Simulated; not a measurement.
The gradient vanishes at this geometry of NbH3.

```xyz
4

Nb    -0.0047    -0.0082     0.0038
H      1.7647     0.0604     0.0076
H     -0.8914     1.5249     0.0098
H     -0.8686    -1.5771    -0.0212
```
Charge 0, spin multiplicity 1.

Task: Minimum or saddle, according to CAM-B3LYP/def2-TZVP with def2 ECPs, unrestricted?

Result: Minimum. Modes (cm⁻¹): 160, 722, 758, 1664, 1768, 1807. At this level the state lies 6.22 kcal/mol above the end found at multiplicity 3. With <S²> = 0.98, this M_S = 0 solution mixes singlet and triplet and is not a pure singlet. Spin–orbit coupling is left out, which matters for heavy atoms.
